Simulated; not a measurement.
# Energy profile

The step: CH₆F₂Si₂ ([CH3][Si]([F])([F])[SiH3]) + NH₃ → CH₅F₂NSi ([CH3][Si]([NH2])([F])[F]) + SiH₄; bonds formed: Si1–N7, Si2–H6; bonds broken: Si1–Si2, H6–N7 (atoms numbered as in the saddle structure below).

Si1  (-1.039, 0.558, 0.077)
Si2  (1.080, -1.710, -0.187)
F3  (-2.061, -0.641, -0.049)
F4  (-2.018, 1.781, 0.442)
C5  (-0.069, 1.168, -1.357)
H6  (0.485, -0.320, 1.352)
N7  (-0.239, 0.441, 1.736)
H8  (1.309, -3.021, 0.515)
H9  (0.399, -2.130, -1.462)
H10  (2.455, -1.329, -0.670)
H11  (0.084, 0.373, -2.087)
H12  (0.919, 1.498, -1.027)
H13  (-0.587, 2.011, -1.824)
H14  (-0.853, 0.010, 2.425)
H15  (0.135, 1.310, 2.116)
(Å)

Electronic energies by CCSD(T) at an estimated basis limit (MP2 extrapolated from triple and quadruple zeta, plus CCSD(T) − MP2 in triple zeta), on PBE0-D4/def2-TZVP structures; CH$_{9}$F$_{2}$NSi$_{2}$, singlet; no counterpoise correction. Computed with an electronic-structure code (basis: def2-TZVPP and def2-QZVPP); correlated methods freeze the cores. Extrapolation: Hartree–Fock as exp(−7.88 √X), correlation as X^−2.97.

Q: Give the profile in kcal/mol, counted from the separated reactants. (To be estimated.)

A: Computed:
| point | kcal/mol |
| --- | --- |
| separated: CH$_{6}$F$_{2}$Si$_{2}$ (linked as [CH3][Si]([F])([F])[SiH3]; Si1, Si2, F3, F4, C5, H8, H9, H10, H11, H12, H13; singlet) + NH$_{3}$ (H6, N7, H14, H15; singlet) | 0.00 |
| start structure | -5.05 |
| saddle | 35.73 |
| end structure | -22.34 |
| separated: CH$_{5}$F$_{2}$NSi (linked as [CH3][Si]([NH2])([F])[F]; Si1, F3, F4, C5, N7, H11, H12, H13, H14, H15; singlet) + SiH$_{4}$ (Si2, H6, H8, H9, H10; singlet) | -20.74 |

The T1 diagnostic stays at or below 0.013. The start structure is not quite a true minimum (one mode of 43i cm⁻¹).

For scale, one of the runs: CCSD(T)/def2-TZVPP, 334 basis functions, launched by `dft run in.yaml --threads 5 --pin off --events-out ev --progress --plain --max-ram 66560MiB --backend cuda --devices 0, --max-vram 37GiB`. The run took 25 s on 5 CPU threads of an AMD EPYC 7R13 and a share of one NVIDIA H100 (shared host), with 0.85 GiB of host memory at its peak.
